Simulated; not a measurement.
# A basis-limit estimate, worked out

An elementary step of C₂H₉FSi, singlet (C₂H₇FSi (C[SiH](C)F) + H₂ → C₂H₈Si (C[SiH2]C) + HF; bonds formed: Si1–H7, F2–H6; bonds broken: Si1–F2, H6–H7). “Start” is the structure reached by relaxing down from the saddle towards the reactants; PBE0-D4/def2-TZVP structures. The saddle:

Si1  (0.095, 0.214, 0.362)
F2  (1.602, -0.463, -0.766)
C3  (-0.523, -1.522, 0.595)
C4  (-0.502, 1.260, -1.052)
H5  (-0.381, 0.943, 1.588)
H6  (1.895, 0.135, 0.255)
H7  (1.625, 0.600, 1.040)
H8  (-1.562, -1.497, 0.936)
H9  (-0.448, -2.102, -0.325)
H10  (0.064, -2.030, 1.366)
H11  (-0.430, 0.729, -2.000)
H12  (0.100, 2.170, -1.127)
H13  (-1.536, 1.564, -0.872)
(Å)

Computed with an electronic-structure code (basis: def2-TZVPP and def2-QZVPP); correlated methods freeze the cores.

Energies in eV:

| quantity | saddle | start |
| --- | --- | --- |
| Hartree–Fock, triple zeta (X = 3) | -12772.32790 | -12775.69151 |
| Hartree–Fock, quadruple zeta (X = 4) | -12772.82009 | -12776.19604 |
| MP2 correlation, X = 3 | -21.52422 | -20.82471 |
| MP2 correlation, X = 4 | -23.12461 | -22.40590 |
| CCSD(T) correlation, X = 3 | -23.53231 | -22.85473 |

Question: Work out the barrier at the basis limit: extrapolate Hartree–Fock as E(X) = E∞ + A exp(−7.88 √X) and the MP2 correlation as E(X) = E∞ + B X^−2.97 (the exponents that Neese and Valeev fitted for def2-TZVPP and QZVPP), then add CCSD(T) − MP2 in triple zeta.

Answer: Each step is linear, so take the differences first (saddle − start): Hartree–Fock 3.36361 (X = 3) and 3.37595 (X = 4); MP2 correlation -0.69951 and -0.71871; CCSD(T) correlation -0.67758.
Two points give E∞ = E(4) + w [E(4) − E(3)], with w = 1/(exp(7.88 (2 − √3)) − 1) = 0.1377 for Hartree–Fock and w = 1/((4/3)^2.97 − 1) = 0.7407 for the correlation.
Hartree–Fock: 3.37595 + 0.1377 × 0.01234 = 3.3776 eV.
MP2 correlation: -0.71871 + 0.7407 × (-0.01920) = -0.7329 eV.
CCSD(T) − MP2: -0.67758 − (-0.69951) = 0.0219 eV.
Sum: 3.3776 + (-0.7329) + 0.0219 = 2.6666 eV, or 61.49 kcal/mol. Plain CCSD(T) in triple zeta gives 2.6860 eV, so the larger basis shifts the result by -0.0194 eV.

The T1 diagnostic stays at or below 0.012.

For scale, one of the runs: CCSD(T)/def2-TZVPP, 261 basis functions, launched by `dft run in.yaml --threads 4 --pin off --events-out ev --progress --plain --max-ram 9574MiB`. Time: 4.1 min of wall clock on 4 CPU threads of an AMD EPYC; the host was shared. Peak host memory: 6.3 GiB.
